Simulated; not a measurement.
`O[SiH2][BH][GeH3]` + `[ZnH2]` → `O[SiH2][BH][ZnH]` + GeH₄  (formal exchange of groups at a B–Ge bond)

Program: an electronic-structure code. Geometries: PBE0-D4/def2-TZVP. ΔE: electronic, gas phase. CCSD(T)/CBS adds triple-zeta CCSD(T) − MP2 to the extrapolated MP2 energy (def2 sets, frozen cores). DFT in def2-TZVPP. B3LYP here is the variant with VWN-RPA as its local correlation; programs differ in this. For Ge outer-core shells are correlated without core-valence functions, which leaves a few kJ/mol of doubt a bond. Scalar relativity is left out up to krypton. One conformer a species, not always the lowest.

```csv
level,ΔE (kJ/mol),difference from CCSD(T)/CBS
r2SCAN-D4,6.5,2.4
PBE0-D4,5.6,1.5
B3LYP-D4,4.6,0.5
ωB97X-V,3.6,-0.5
ωB97M-V,2.9,-1.2
PBE,3.4,-0.7
r2SCAN,5.8,1.7
HF/def2-TZVPP,1.3,-2.8
SCS-MP2/def2-TZVPP,2.9,-1.2
CCSD(T)/def2-TZVPP,4.4,0.3
HF/def2-QZVPP,0.1,-4.0
MP2/def2-QZVPP,3.3,-0.8
SCS-MP2/def2-QZVPP,2.0,-2.1
HF/CBS(def2),-0.1,-4.2
MP2/CBS(def2),3.6,-0.5
CCSD/CBS(def2),3.7,-0.4
CCSD(T)/CBS,4.1,0
```

Largest T1 diagnostic among the species: 0.016.

The D4 term adds +3.8 kJ/mol with B3LYP and +2.2 kJ/mol with PBE0; it sums over pairs of atoms, weighted by their polarisabilities, and B3LYP, whose exchange is more repulsive, gets the larger term.

Wall times of runs on species here (3 to 11 atoms): PBE0-D4/def2-TZVPP single point (4 runs), 0.7 to 2.8 s each; CCSD(T)/def2-TZVPP single point (2 runs), 2.8 s to 1.7 min each. They ran on 2 to 4 threads of Arm Neoverse V2 or virtual AMD Turin (where recorded). Some hosts were shared, and the program was a development build.
